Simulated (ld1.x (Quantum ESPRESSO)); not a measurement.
**Cutoff test, hydrogen (H), ultrasoft**

| Quantity | Value |
| --- | --- |
| Element | hydrogen (H) |
| Generator | ld1.x (Quantum ESPRESSO) 7.5 |
| Type | ultrasoft |
| Functional | PBE |
| Relativity | non-relativistic |
| Frozen core | none |
| Valence charge | 1 |
| Reference configuration | 1s1 |
| Partial waves | 1s (bound): rcut 1.30, rcutus 1.40 bohr; 1s channel at 0.75 Ry: rcut 1.30, rcutus 1.40 bohr; 2p channel at 0.3 Ry: rcut 1.05, rcutus 1.45 bohr |
| Local potential | all-electron potential smoothed inside 1.15 bohr (lloc = -2) |
| Core correction | none |
| Augmentation charge | PSQ, inside the norm-conserving radii |

The pseudo-atom Hamiltonian at the reference potential is diagonalised in spherical Bessel functions j_l(qr) that vanish at 20 bohr, with q² up to the cutoff. All-electron valence levels (Ry): 1s -0.4772.

Task: How do the lowest levels (Ry) of each channel move with the cutoff, and are there ghosts?

Result:

```tsv
cutoff (Ry)	s #1	p #1	d #1	d #2	f #1	Σ f·Δε (mRy)
8	-0.4526	0.0294	0.0773	0.1847	0.1194	24.6
10	-0.4632	0.0294	0.0773	0.1847	0.1194	14.0
12	-0.4697	0.0294	0.0773	0.1847	0.1194	7.5
15	-0.4735	0.0294	0.0773	0.1847	0.1194	3.7
18	-0.4761	0.0294	0.0773	0.1847	0.1194	1.1
21	-0.4768	0.0294	0.0773	0.1847	0.1194	0.4
25	-0.4770	0.0294	0.0773	0.1847	0.1194	0.2
30	-0.4772	0.0294	0.0773	0.1847	0.1194	0.0
400	-0.4772	0.0294	0.0773	0.1847	0.1194	0.0
```

Result: no extra level below or beside the all-electron valence levels (s, p, d, f tested); 10 mRy is reached at 12 Ry and 1 mRy at 21 Ry.

The calculation behind this took 0.26 s on one thread (processor not recorded).
